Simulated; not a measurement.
Reactions of CH6BFOSi, SMILES `BO[SiH](C)F`.

Gas-phase electronic energies from the program, PBE0-D4/def2-TZVP geometries. CBS: MP2 limit from def2 TZ/QZ plus the TZ coupled-cluster correction, frozen cores. This one scheme is used for every species. Functionals use def2-TZVPP. For Br, Ga outer-core shells are correlated without core-valence functions, which leaves a few kJ/mol of doubt a bond. Scalar relativity is left out up to krypton. One conformer a species, not always the lowest.

```tsv
reaction	PBE0-D4 (kcal/mol)	PBE-D4 (kcal/mol)	CCSD(T)/CBS(def2) (kcal/mol)
`BO[SiH](C)F` + `N[SiH3]` → `C[SiH](F)N[SiH3]` + `BO`	5.1	4.5	6.2
`BO[SiH](C)F` + `N=C=O` → `C[SiH](F)N=C=O` + `BO`	-1.1	-0.9	0.0
`BO[SiH](C)F` + `COC(O)S` → `BO[SiH](O)F` + `COC(C)S`	-31.0	-29.8	-33.9
`BO[SiH](C)F` + `CC(O)[SiH3]` → `BOC(C)[SiH3]` + `C[SiH](O)F`	-3.7	-4.5	-3.5
`BO[SiH](C)F` + `C=C(C)F` → `BO[SiH2]C` + `C=C(F)CF`	58.6	57.2	61.5
`BO[SiH](C)F` + `CB1CC1` → `BB1CC1` + `CO[SiH](C)F`	49.1	46.6	51.8
`BO[SiH](C)F` + `B1C=C1` → `BB1C=C1` + `C[SiH](O)F`	28.5	27.0	30.7
`BO[SiH](C)F` + `[OH][Al]([OH])[Br]` → `C[O][Al]([OH])[Br]` + `BO[SiH2]F`	28.0	27.7	28.1
`BO[SiH](C)F` + `N=C(S)CO` → `BO[Si](C)(F)S` + `N=CCO`	-22.3	-20.5	-22.4
`BO[SiH](C)F` + `[OH][GaH2]` → `[BH2][GaH][OH]` + `C[SiH](O)F`	36.1	35.3	36.1
```

Largest T1 diagnostic: 0.018, for `N=C=O`.

Wall times of runs on species here (4 to 14 atoms): PBE-D4/def2-TZVPP single point (28 runs), 0.65 to 2.9 s each on 2 to 4 threads, plus one NVIDIA H100 GPU for one of the runs; PBE0-D4/def2-TZVP vibrational analysis (22 runs), 13 s to 2.8 min each on 2 to 4 threads. They ran on various AMD EPYC, Arm Neoverse and Intel Xeon processors (where recorded). Some hosts and some GPUs were shared, and the program was a development build.
